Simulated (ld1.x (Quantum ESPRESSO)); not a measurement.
Logarithmic derivatives: iridium (Ir), RRKJ

```
Element                 : iridium (Ir)
Generator               : ld1.x (Quantum ESPRESSO) 7.5
Type                    : norm-conserving RRKJ (Kleinman–Bylander form)
Functional              : PBEsol
Relativity              : scalar-relativistic
Frozen core             : [Xe] 4f14
Valence charge          : 9
Reference configuration : 5d8 6s1 6p0
Partial waves           : 6p (bound, empty): rc 3.70 bohr; 5d (bound): rc 1.65 bohr; 6s (bound): rc 1.90 bohr
Local potential         : the s channel
Core correction         : none
rho0                    : 0.01
```

The phase is arctan(r·u′/u) with u = r·R(r), unwrapped; energies in Ry, scanned from -2 to 5 Ry. A pole is an energy at which the radial function vanishes at the test radius. The pseudo phase is shifted by a multiple of π to meet the all-electron one at the reference energy, and phase errors are pseudo minus all-electron; the curves can meet again beyond the range given. Levels narrower than the energy grid can be missing from the lists of poles.

```csv
channel,radius (bohr),reference energy (Ry),"poles, all-electron","poles, pseudo",unbroken range about the reference energy with phases within 0.05 rad,phase error 1 Ry above the reference energy (rad)
s,4.00,-0.41,"-0.11, 3.07","-0.11, 2.12, 4.22",below 0.8,-0.022
p,4.00,-0.06,"0.66, 4.11","0.66, 3.81",below 1.7,-0.004
d,4.00,-0.40,"-0.35, 2.03","-0.35, 2.13",below 0.6,+0.042
```

Phases in the p channel:

```json
{"E (Ry)": "-2.00", "all-electron": "1.383", "pseudo": "1.383"}
{"E (Ry)": "-1.52", "all-electron": "1.351", "pseudo": "1.350"}
{"E (Ry)": "-1.04", "all-electron": "1.291", "pseudo": "1.291"}
{"E (Ry)": "-0.56", "all-electron": "1.136", "pseudo": "1.135"}
{"E (Ry)": "-0.08", "all-electron": "-0.095", "pseudo": "-0.095"}
{"E (Ry)": "0.40", "all-electron": "-1.445", "pseudo": "-1.446"}
{"E (Ry)": "0.88", "all-electron": "-1.637", "pseudo": "-1.640"}
{"E (Ry)": "1.36", "all-electron": "-1.774", "pseudo": "-1.786"}
{"E (Ry)": "1.84", "all-electron": "-2.095", "pseudo": "-2.195"}
{"E (Ry)": "2.32", "all-electron": "-3.898", "pseudo": "-4.128"}
{"E (Ry)": "2.80", "all-electron": "-4.486", "pseudo": "-4.537"}
{"E (Ry)": "3.28", "all-electron": "-4.617", "pseudo": "-4.646"}
{"E (Ry)": "3.76", "all-electron": "-4.679", "pseudo": "-4.707"}
{"E (Ry)": "4.24", "all-electron": "-4.723", "pseudo": "-4.756"}
{"E (Ry)": "4.72", "all-electron": "-4.763", "pseudo": "-4.816"}
```

Run time: the calculation behind this took 9.4 s on one thread (processor not recorded).
